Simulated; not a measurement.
Effect of the nuclear size on the thorium ion Th2+, [Rn] 5f1 6d1. Calculated with a radial shooting solver on a logarithmic mesh with Libxc functionals: Dirac Kohn-Sham, exchange-only LDA, spin-unpolarised, spherical densities, finite nucleus; open shells are shared between the two j in proportion to 2j + 1; Fermi nuclear charge, rms radius 5.7848 fm. The rms radius is varied about that value; shifts are against it.

rms radius (fm)  total energy shift (eV)  density at nucleus (e/bohr^3)  1s1/2 shift (meV)  2s1/2 shift (meV)  6s1/2 shift (meV)  6p1/2 shift (meV)  7s1/2 (empty) shift (meV)  5f7/2 shift (meV)  7p1/2 (empty) shift (meV)
5.1832                             -58.9                      5.509e+06             -23000              -3790              -11.2             -0.143                      -1.90              0.952                     -0.108
5.5013                             -28.2                      5.336e+06             -11000              -1810              -5.34             -0.069                     -0.908              0.455                     -0.051
5.7848                                 0                      5.194e+06              0.000              0.000              0.000              0.000                      0.000              0.000                      0.000
6.0798                              30.0                      5.057e+06              11700               1930               5.69              0.074                      0.967             -0.484                      0.055
6.9765                               125                      4.695e+06              48800               8040               23.7              0.314                       4.04              -2.02                      0.230

Slopes of the eigenvalues against <r^2> in GHz/fm^2, as finite differences over the two radii next to the reference (eigenvalue slopes, not the field-shift constants of lines): 1s1/2 818000, 2s1/2 135000, 6s1/2 398, 6p1/2 5.16, 7s1/2 (empty) 67.7, 5f7/2 -33.9, 7p1/2 (empty) 3.84.

Time and hardware: 5 timed runs behind this needed 0.24 to 0.25 s of wall time each (median 0.25 s), on one thread (processor not recorded).
